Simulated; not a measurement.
Saddle point of C2H7ClZn, singlet (C₂H₆Zn ([CH3][Zn][CH3]) + HCl → CH₃ClZn ([CH3][Zn][Cl]) + CH₄; bonds formed: Zn1–Cl5, C2–H4; bonds broken: Zn1–C2, H4–Cl5), PBE0-D4/def2-TZVP structure:

```csv
atom,x (Å),y (Å),z (Å)
Zn1,-0.1867,-0.1670,-0.0842
C2,1.3434,1.0711,0.5285
C3,-1.0206,-1.7002,-0.9211
H4,-0.1262,1.4645,0.8679
Cl5,-1.5880,1.6765,1.0983
H6,1.8316,1.2704,-0.4298
H7,1.3864,2.0146,1.0840
H8,1.9486,0.3635,1.1027
H9,-1.7205,-1.3646,-1.6891
H10,-0.2859,-2.3620,-1.3824
H11,-1.5819,-2.2667,-0.1750
```

Energies are electronic, without zero-point energy. Barriers and step energies count from the start structure reached by relaxing down the imaginary mode; all methods use the PBE0-D4 structures, on which another method's saddle can fall below an end. Basis: def2-TZVPP, with def2-QZVPP for the basis limit; cores frozen in the correlated methods. The 3s and 3p shells of Cu and Zn are frozen; filled d shells are correlated. B3LYP uses VWN-RPA correlation. Extrapolation: Hartree–Fock as exp(−7.88 √X), correlation as X^−2.97.

| method | barrier (eV) | step energy (eV) |
| --- | --- | --- |
| SPW92 | 0.037 | -1.486 |
| PBE-D4 | 0.267 | -1.605 |
| BLYP-D4 | 0.423 | -1.651 |
| r2SCAN-D4 | 0.280 | -1.712 |
| B97M-V | 0.457 | -1.752 |
| PBE0-D4 | ? | -1.696 |
| B3LYP-D4 | 0.465 | -1.722 |
| r2SCAN0-D4 | 0.339 | -1.766 |
| BHLYP-D4 | ? | -1.840 |
| CAM-B3LYP-D4 | 0.509 | -1.720 |
| wB97X-V | 0.510 | -1.720 |
| wB97M-V | 0.499 | -1.680 |
| B2PLYP | 0.510 | -1.725 |
| PBE-QIDH | ? | -1.728 |
| RPA on PBE | 0.607 | -1.582 |
| HF | 0.835 | -2.084 |
| MP2 | 0.507 | -1.639 |
| CCSD | 0.622 | -1.701 |
| CCSD(T) | 0.550 | -1.654 |

(1) Fill in the withheld barriers. (An estimate is asked for; the value comes from the calculation.)

T1 diagnostic: at most 0.013. The end structure is not quite a true minimum (one mode of 30i cm⁻¹).

Results:

(1) The calculation gives: PBE-QIDH 0.420; BHLYP-D4 0.551; PBE0-D4 0.336 eV. Each is the energy of the saddle less that of the start structure, by the same method.

For comparison, the barrier by CCSD(T) at an estimated basis limit (MP2 extrapolated from triple and quadruple zeta, plus CCSD(T) − MP2 in triple zeta) is 0.493 eV.

Hydrogen chloride, the by-product of chloride precursors, can attack films and sites by steps of this kind.

Labels in which every atom is bracketed show which atoms are joined, not bond orders.

For scale, one of the runs: CCSD(T)/def2-TZVPP, 266 basis functions, launched by `dft run in.yaml --threads 8 --pin off --events-out ev --progress --plain --max-ram 19148MiB`. Hardware: 8 CPU threads of an Arm Neoverse V1, shared host. Wall time 2.2 min; peak host memory 6.5 GiB.
